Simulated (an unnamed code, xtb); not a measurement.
One start relaxed at several levels (xtb for GFN2-xTB, else the unnamed code in def2-TZVP; the unnamed code runs restricted): SiCl3(OH), start shape: square planar, trans Cl/Cl, Cl/O.

```xyz
6

Si    -0.0288    -0.3262     0.1103
O     -0.1260     1.0296    -1.1342
H      0.1240     1.9070    -0.8048
Cl    -2.1348     0.0559     0.6912
Cl     0.0883    -1.9579     1.6080
Cl     2.0773    -0.7083    -0.4705
```
Charge 0, spin multiplicity 1.

The start has about Cs symmetry, which a relaxation tends to keep; saddle points are then followed down their imaginary modes, and whether a run stops on one can hang on numerical noise. Bonds are judged by distance (1.2 times the sum of covalent radii, 1.32 for bridging hydrogen, 1.5 where pieces are held stiffly; atoms across a flat four-ring of two O, N, S or halogen bridges, and doubly bridged s-block atoms, are not joined).

```tsv
level	first stationary point	lowering from it (kcal/mol)	final structure	point group	Cl–Si bonds (Å)	O–Si bonds (Å)	O–H bonds (Å)	lowest mode (cm⁻¹)	rough cost (core-s, shared machine)
GFN2-xTB	minimum	0.0	same bonds, tetrahedral	Cs	1.993 to 2.017	1.618	0.956	121	-
PBE	first-order saddle, 156i cm⁻¹	0.4	same bonds, tetrahedral	Cs	2.034 to 2.049	1.636	0.971	119	400
B3LYP (VWN5)	first-order saddle, 163i cm⁻¹	0.4	same bonds, tetrahedral	Cs	(withheld)	(withheld)	(withheld)	(withheld)	900
```

### Question
Estimate the withheld B3LYP (VWN5) entries.

### Answer

- B3LYP (VWN5), Cl–Si bonds (Å): 2.030 to 2.046
- B3LYP (VWN5), O–Si bonds (Å): 1.622
- B3LYP (VWN5), O–H bonds (Å): 0.962
- B3LYP (VWN5), lowest mode (cm⁻¹): 124
